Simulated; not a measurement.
All-electron atom: Es VIII in [Xe] 4f14 5d9 5f7 6s2 6p6 (not the ground configuration). Method: scalar-relativistic Kohn-Sham, PBE, spin-polarised, spherical densities, finite nucleus; open shells are filled with parallel spins first (spin-orbit coupling, left out, can overturn this in heavy ions); Fermi nuclear charge, rms radius 5.85 fm (estimated from 0.836 A^(1/3) + 0.57 fm); computed with a radial shooting solver on a logarithmic mesh with Libxc functionals.

Normalised radial functions P(r) = r R(r), r in bohr:

```
   r/bohr * 6p down, o 5f up, + 5f down (the largest magnitude, 1.1, reaches the edge; | marks zero, & curves that meet)
 0.001611                             &
 0.002148                             &
 0.002865                             &
 0.003821                             &*
 0.005097                             &*
 0.006798                             & *
 0.009067                             & *
  0.01209                             &  *
  0.01613                             &   *
  0.02151                             &    *
  0.02869                             &    *
  0.03827                             |&  *
  0.05104                             |&
  0.06808                         *   |  &
   0.0908                      *      |     &
   0.1211                        *    |        +o
   0.1615                             | *          +o
   0.2154                             |        *     &
   0.2873                             |      *  &
   0.3832                        *   &|
   0.5111             & *             |
   0.6817   &                  *      |
   0.9093  &                          |           *
    1.213         &                   |                       *
    1.617                  &          |                     *
    2.157                         &   |          *
    2.877                            &|  *
    3.838                             &
```

6p down: eigenvalue -112.99 eV, 4 radial nodes at r = 0.0539, 0.153, 0.346, 0.761 bohr, <r> = 1.42 bohr, 90 % of the charge inside 2.00 bohr. 5f up: eigenvalue -110.44 eV, 1 radial node at r = 0.375 bohr, <r> = 0.949 bohr, 90 % of the charge inside 1.44 bohr. 5f down (empty): eigenvalue -104.34 eV, 1 radial node at r = 0.374 bohr, <r> = 0.964 bohr, 90 % of the charge inside 1.47 bohr.

Timing: the calculation behind this took 0.43 s of wall time on one thread (processor not recorded).
